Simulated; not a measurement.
Initial-state core-level shifts of neutral roentgenium when its valence configuration changes from [Rn] 5f14 6d10 7s1. Method: Dirac Kohn-Sham, LDA (Slater exchange, Perdew-Wang correlation), spin-unpolarised, spherical densities, point nucleus; open shells are shared between the two j in proportion to 2j + 1; computed with a radial shooting solver on a logarithmic mesh with Libxc functionals. Shifts are changes of the shell-averaged eigenvalues in eV (positive: less bound).

valence                     3s       4p       4d       5s
5f14 6d10 7p1           -2.332   -2.341   -2.340   -2.343
5f12 6d10 7s1 7p2      -27.247  -26.449  -26.370  -25.088
5f13 6d10 7s1 7p1      -13.410  -13.041  -13.004  -12.406
5f14 6d10 7s0.5 7p0.5   -1.225   -1.230   -1.229   -1.231
5f12 6d10 7p3          -29.246  -28.456  -28.376  -27.094
5f14 6d9.5 7s1 7p0.5    -2.024   -2.021   -2.021   -2.019
5f14 6d8 7s1 7p2        -7.906   -7.885   -7.887   -7.867
5f14 6d9 7s1 7p1        -3.995   -3.988   -3.988   -3.983
5f13 6d10 7s2          -10.952  -10.575  -10.539   -9.938

Run times: 10 timed runs behind this took 0.3 to 0.33 s of wall time each (median 0.32 s), on one thread (processor not recorded).
